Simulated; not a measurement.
Program: an electronic-structure code. Geometries: PBE0-D4/def2-TZVP. ΔE: electronic, gas phase. CCSD(T)/CBS adds triple-zeta CCSD(T) − MP2 to the extrapolated MP2 energy (def2 sets, frozen cores). This one scheme is used for every species. Functionals use def2-TZVPP. HSE06 is defined as in plane-wave codes. Elements past krypton have def2 core potentials. For Te outer-core shells are correlated without core-valence functions, which leaves a few kJ/mol of doubt a bond. Each species was taken in one conformer, which may not be the lowest.

Reaction (formal hydrolysis of a C–Te bond): `CNC[TeH]` + H₂O → `CNCO` + H₂Te

| level | ΔE (kJ/mol) |
| --- | --- |
| r2SCAN-D4 | 19.5 |
| B97M-V | 14.6 |
| r2SCAN0-D4 | 18.6 |
| r2SCAN0 | 17.1 |
| HSE06 | 18.0 |
| MP2/def2-SVP | 5.1 |
| SCS-MP2/def2-TZVPP | 28.7 |
| CCSD/CBS(def2) | 30.5 |

**Question.** What does CCSD(T)/CBS give? (Best estimate.)

**Answer.** Computed: +34.2 kJ/mol. The listed levels differ from it by -14.7, -19.6, -15.6, -17.1, -16.2, -29.1, -5.5, -3.7 kJ/mol.

Largest T1 diagnostic among the species: 0.010.

At CCSD(T), def2-SVP lies −38.5 kJ/mol from the extrapolated value and def2-TZVPP −10.1 kJ/mol. Leaving LDA and LC-ωPBE aside and taking each functional with its dispersion term where it has one, the values, not all of them listed here, spread over 14.6 kJ/mol, from CAM-B3LYP-D4 to revPBE-D4. LDA lies −6.9 kJ/mol from PBE without D4.

CCSD(T)/CBS has its own doubt, a few kJ/mol and more with outer-core shells, so smaller differences from it don't rank the levels.

Wall-clock times of runs on species here (3 to 11 atoms): revPBE-D4/def2-TZVPP single point (4 runs), 0.2 to 2.4 s each; B3LYP-D4/def2-TZVPP single point (4 runs), 0.25 to 4.9 s each; CCSD(T)/def2-SVP single point (4 runs), 0.15 to 7 s each; CCSD(T)/def2-TZVPP single point (4 runs), 0.3 s to 3.4 min each. They ran on 2 to 4 threads of Arm Neoverse V1 (where recorded). Some hosts were shared, and the program was a development build.
